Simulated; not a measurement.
Results of a calculation; reference values are marked as such.
Initial-state core-level shifts of neutral actinium when its valence configuration changes from [Rn] 6d1 7s2. Code: a radial shooting solver on a logarithmic mesh with Libxc functionals. Model: Dirac Kohn-Sham, PBE, spin-unpolarised, spherical densities, finite nucleus; open shells fill j = l - 1/2 first; Fermi nuclear charge, rms radius 5.6697 fm. Shifts are changes of the shell-averaged eigenvalues in eV (positive: less bound); the change of the density at the nucleus, which sets a Mossbauer isomer shift, is in e/bohr^3, on a base of 4.846e+06.

| valence | 1s | 2s | 4f | 6s | density at nucleus |
|---|---|---|---|---|---|
| 5f1 6d1 7s1 | +0.486 | +0.626 | +0.758 | +0.052 | -138.3 |
| 5f2 7s1 | +1.028 | +1.258 | +1.544 | +0.168 | -161.0 |
| 6d1 7s1.5 7p0.5 | -0.509 | -0.507 | -0.509 | -0.500 | -45.6 |
| 6d1 7s1 7p1 | -1.000 | -0.997 | -1.001 | -0.983 | -93.6 |
| 6d3 | +1.603 | +1.701 | +1.684 | +1.683 | -225.9 |
| 7s2 7p1 | -2.133 | -2.196 | -2.182 | -2.115 | +45.0 |
| 6d0.5 7s2 7p0.5 | -1.047 | -1.076 | -1.071 | -1.045 | +21.4 |

Time and hardware: 8 timed runs behind this took 0.24 to 2.1 s of wall time each (median 0.27 s), on one thread (processor not recorded).
